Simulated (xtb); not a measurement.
The xtb input:
```
$ xtb mol.xyz --gfn 2 --chrg 1 --opt vtight --json

# file mol.xyz
5

F      1.12046760    -0.25146207     1.62934301
C      0.66421184    -0.21005056     0.54777020
C     -0.36804558     0.12697829    -0.31142130
F     -0.25625138     1.14344630    -1.08746007
F     -1.15230344    -0.73307417    -0.77149173
```

Question: What does this run give for the total energy at the end of the optimisation, HOMO-LUMO gap?

Answer: 
```json
{
  "total_energy_at_the_end_of_the_optimisation": "-17.7645 Eh",
  "HOMO-LUMO gap": "1.18 eV"
}
```
